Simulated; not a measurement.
Reactions of `CC1(C)CC1`.

Program: an electronic-structure code. Geometries: PBE0-D4/def2-TZVP. ΔE: electronic, gas phase. CCSD(T)/CBS is the MP2 limit (def2-TZVPP, def2-QZVPP) plus CCSD(T) − MP2 in def2-TZVPP, frozen cores. Functionals use def2-TZVPP. For Br outer-core shells are correlated without core-valence functions, which leaves a few kJ/mol of doubt a bond. Scalar relativity is left out up to krypton. One conformer a species, not always the lowest.

```csv
reaction,ωB97X-V (kJ/mol),ωB97M-V (kJ/mol),MP2/CBS(def2) (kJ/mol),CCSD(T)/CBS(def2) (kJ/mol)
`CC1(C)CC1` + `O[Si](O)([SiH3])Br` → `CO[Si](O)([SiH3])Br` + `CC1CC1`,59,62,72,65
`CC1(C)CC1` + `C=C(O)C=N` → `C=C(C=N)OC` + `CC1CC1`,85,89,99,90
`CC1(C)CC1` + `N[SiH2][SiH2]N` → `CN[SiH2][SiH2]N` + `CC1CC1`,48,51,58,54
`CC1(C)CC1` + `O[SiH](F)O[SiH2]F` → `CO[SiH](F)O[SiH2]F` + `CC1CC1`,61,65,77,69
```

Largest T1 diagnostic: 0.013, for `C=C(O)C=N`.

Wall times of runs on species here: PBE0-D4/def2-TZVP vibrational analysis (7 runs), 68 s to 3.8 min each. They ran on 2 to 4 threads of various AMD EPYC, Arm Neoverse and Intel Xeon processors. Shared hosts; development build.
